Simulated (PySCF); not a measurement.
Molecule: SMILES c1(Br)c(N)cccc1, C₆H₆BrN.

Numbering as in the mapped SMILES `[NH2:1][c:2]1[cH:3][cH:4][cH:5][cH:6][c:7]1[Br:8]`. Hydrogens are named by the atom that carries them.

Geometry PBE0-D3(BJ)/def2-SVP throughout; GIAO in PySCF, gas phase, one conformer, non-relativistic; equivalent atoms averaged; basis pcSseg-1.

For orientation, BHandHLYP gives these absolute shieldings σ: N1 191.7, C2 29.2, C6 41.0, C5 60.6, C3 65.1, H(C6) 23.98, H(C4) 24.26, H(C5) 24.79, H(N1) 27.71 ppm.

A run gave: N1 186.2, C2 37.1, C6 47.8, C5 64.7, C3 69.3, H(C6) 24.03, H(C4) 24.31, H(C5) 24.77, H(N1) 27.62 ppm (absolute shieldings σ).

Task: Which functional was used in that run?
A. B97-2
B. LC-wPBE
C. B97-D
D. PBE
E. PBE0

Result: A. C5 tells them apart best: B97-2 gives 64.7, LC-wPBE gives 62.5, PBE0 gives 62.7, PBE gives 60.4, B97-D gives 63.2 ppm.

Time and hardware: 6 timed runs behind this (inputs of 14 atoms) needed 21 to 41 s of wall time each (median 27 s), on one thread (processor not recorded).
